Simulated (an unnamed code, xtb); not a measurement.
One start, two levels: C2H9NSi2 (intended: SMILES N[C@@H]1C[SiH2][SiH2]1), unrefined distance-geometry conformer 3.

```xyz
14

N      1.3453     0.6218     0.9698
C      0.8944    -0.4158     0.0831
C      0.2678     0.0488    -1.2114
Si    -1.1860     0.7697    -0.3288
Si    -0.7034    -1.1733     0.6149
H      1.3534     1.5644     0.5323
H      0.8318     0.5732     1.8705
H      1.7167    -1.1255    -0.1477
H      0.0411    -0.8179    -1.8425
H      0.8654     0.7809    -1.7947
H     -0.8646     1.9537     0.4382
H     -2.4555     0.7562    -1.0357
H     -0.9539    -1.2442     2.0447
H     -1.1526    -2.2918    -0.1925
```
Charge 0, spin multiplicity 1.

With GFN2-xTB in xtb the first stationary point (minimum) lies 29.0 kcal/mol below the start; the intended bonds are there; point group C1.

Question: What does PBE0/def2-TZVP, restricted as run in the unnamed code give from the same start?

Answer: The same connectivity: the first stationary point (minimum) lies 21.7 kcal/mol below the start; the intended bonds are there; point group C1.
Distances (Å): N1–C2 1.455, N1–H6 1.015, N1–H7 1.014, C2–C3 1.562, C2–Si5 1.924, C2–H8 1.094, C3–Si4 1.907, C3–H9 1.097, C3–H10 1.094, Si4–Si5 2.331, Si4–H11 1.491, Si4–H12 1.488, Si5–H13 1.488, Si5–H14 1.490; angles (°): C2–N1–H6 110.6, C2–N1–H7 112.2, H6–N1–H7 106.7, N1–C2–C3 115.2, N1–C2–Si5 110.4, N1–C2–H8 107.8, C3–C2–Si5 97.3, C3–C2–H8 111.4, Si5–C2–H8 114.6, C2–C3–Si4 99.4, C2–C3–H9 110.2, C2–C3–H10 113.0, Si4–C3–H9 108.0, Si4–C3–H10 118.6 (the first ones only). PBE0: Another start of this set ends 2.46 kcal/mol lower at this level (same bonds; that end against this one: sorted bond angles differing by up to 8°; N–C–C–Si torsions 159° against 87°; C1). Bonds are judged by distance (1.2 times the sum of covalent radii, 1.32 for bridging hydrogen, 1.5 where pieces are held stiffly; atoms across a flat four-ring of two O, N, S or halogen bridges, and doubly bridged s-block atoms, are not joined).
